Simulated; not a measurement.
Reactions of CCl$_{3}$F$_{3}$Ge (`F[C](F)(F)[Ge]([Cl])([Cl])[Cl]`).

Isolated molecules relaxed with PBE0-D4/def2-TZVP; ΔE leaves out vibrations. CCSD(T)/CBS is the MP2 limit (def2-TZVPP, def2-QZVPP) plus CCSD(T) − MP2 in def2-TZVPP, frozen cores. This one scheme is used for every species, atoms too. Functionals use def2-TZVPP. Open shells (•) are unrestricted, without spin–orbit coupling. Spin–orbit coupling would lower the free atoms: a little for C, Cl, F; clearly for Ge. For Ge, Se outer-core shells are correlated without core-valence functions, so the limit isn't a true one: a few kJ/mol of doubt a bond, and 10 to 20 or more in all where bonds break to atoms. Scalar relativity is left out up to krypton. Each species was taken in one conformer, which may not be the lowest.

| reaction | PBE0-D4 (eV) | ωB97X-V (eV) | MP2/CBS(def2) (eV) | ωB97M-V (eV) | CCSD(T)/CBS(def2) (eV) |
| --- | --- | --- | --- | --- | --- |
| `F[C](F)(F)[Ge]([Cl])([Cl])[Cl]` + H₂O → `[OH][Ge]([Cl])([Cl])[Cl]` + `FC(F)F` | -0.84 | -0.90 | -0.93 | -0.87 | -0.90 |
| `F[C](F)(F)[Ge]([Cl])([Cl])[Cl]` + `OBCl` → `FC(F)(F)OBCl` + `[Cl][GeH]([Cl])[Cl]` | -0.01 | -0.05 | 0.04 | -0.03 | -0.01 |
| `F[C](F)(F)[Ge]([Cl])([Cl])[Cl]` → `[Cl][Ge][Cl]` + `FC(F)(F)Cl` | 1.43 | 1.51 | 1.51 | 1.34 | 1.38 |
| `F[C](F)(F)[Ge]([Cl])([Cl])[Cl]` + NH₃ → `[NH2][Ge]([Cl])([Cl])[Cl]` + `FC(F)F` | -0.70 | -0.72 | -0.81 | -0.70 | -0.77 |
| `F[C](F)(F)[Ge]([Cl])([Cl])[Cl]` + H₂S → `[SH][Ge]([Cl])([Cl])[Cl]` + `FC(F)F` | -1.04 | -0.97 | -1.14 | -0.98 | -1.05 |
| `F[C](F)(F)[Ge]([Cl])([Cl])[Cl]` → `[F][Ge]([Cl])([Cl])[Cl]` + `F[C]F` | 1.78 | 1.57 | 1.61 | 1.49 | 1.46 |
| `F[C](F)(F)[Ge]([Cl])([Cl])[Cl]` → C• + 3 Cl• + 3 F• + Ge• | 28.85 | 28.87 | 30.28 | 28.72 | 28.56 |
| `F[C](F)(F)[Ge]([Cl])([Cl])[Cl]` + H₂Se → `[Cl][Ge]([Cl])([Cl])[SeH]` + `FC(F)F` | -1.17 | -1.08 | -1.29 | -1.09 | -1.18 |
| `F[C](F)(F)[Ge]([Cl])([Cl])[Cl]` + `OBF` → `FBOC(F)(F)F` + `[Cl][GeH]([Cl])[Cl]` | -0.06 | -0.10 | -0.01 | -0.08 | -0.06 |
| `F[C](F)(F)[Ge]([Cl])([Cl])[Cl]` + H–F → `[F][Ge]([Cl])([Cl])[Cl]` + `FC(F)F` | -1.04 | -1.14 | -1.07 | -1.10 | -1.07 |

Largest T1 diagnostic: 0.017, for `F[C]F`.

Wall times of runs on species here (2 to 8 atoms): PBE0-D4/def2-TZVPP single point (20 runs), 0.15 to 13 s each on 2 to 4 threads, plus one NVIDIA H100 GPU for one of the runs; PBE0-D4/def2-TZVP vibrational analysis (19 runs), 0.8 s to 2.7 min each on 2 to 4 threads, plus one NVIDIA H100 GPU for one of the runs. They ran on various AMD EPYC, Arm Neoverse and Intel Xeon processors (where recorded). Some hosts and some GPUs were shared with other jobs. The program was a development build.
